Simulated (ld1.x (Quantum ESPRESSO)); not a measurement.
**radium (Ra): excitation energies, all-electron against PAW**

ld1.x (Quantum ESPRESSO) 7.5 input, shortened:

```
&input
   title='Ra', zed=88., rel=2, dft='PZ', iswitch=3,
   config='[Rn] 6d0 7s1.5 7p0', rel_dist='average'
 /
 &inputp
   pseudotype=3, lpaw=.true., tm=.true., lloc=-2, rcloc=2.95,
   nlcc=.true., new_core_ps=.true., rcore=1.35,
   which_augfun='PSQ', rmatch_augfun_nc=.true.
 /
6
6S  1  0   2.00   0.00  2.15  2.35  0.0
7S  2  0   1.50   0.00  2.15  2.35  0.0
6P  2  1   6.00   0.00  3.80  4.05  0.0
7P  3  1   0.00   0.00  3.80  4.05  0.0
6D  3  2   0.00   0.00  3.15  4.35  0.0
6D  3  2   0.00   0.45  3.15  4.35  0.0
 &test
   configts(1)='6s2 6p6 6d0 7s1.5 7p0'
 /
```

Open shells are filled in proportion to 2j + 1 (rel_dist='average').

Energies are relative to the spin-unpolarised reference configuration 6s2 6p6 6d0 7s1.5 7p0; without spin polarisation the order of configurations can differ from experiment. Not all tests gave a result: test run stopped at test 5 of 7 (negative rho).

```
valence configuration  charge  ΔE all-electron (eV)  error AE − PS (meV)
  6s2 6p6 6d0 7s2 7p0       0                -2.253                 +0.5
  6s2 6p6 6d0 7s1 7p0      +1                 3.387                 +0.9
```

(1) What are ΔE and the potential's error for 6s2 6p6 6d1 7s1 7p0?

(2) What are ΔE and the potential's error for 6s2 6p6 6d0 7s0 7p0?

Levels in the configuration 6s2 6p6 6d0 7s0 7p0:

| level | all-electron (eV) | pseudo (eV) |
| --- | --- | --- |
| 6s j=1/2 | -47.298 | -47.298 |
| 6p j=1/2 | -33.143 | -33.152 |
| 6p j=3/2 | -27.285 | -27.297 |

The ghost test of this file was not conclusive.

Results:

(1) ΔE = -0.247 eV all-electron; the error (AE − PS) is +2.0 meV.

(2) ΔE = 13.727 eV all-electron; the error (AE − PS) is +11 meV.

These tests converged, but a pseudo level misses the all-electron one widely, so the file describes the atom poorly there or has found another state: 6s2 6p6 6d0 7s0 7p0: empty 7p by 6.5 eV.

The calculation behind this needed 3.4 s on one thread (processor not recorded).
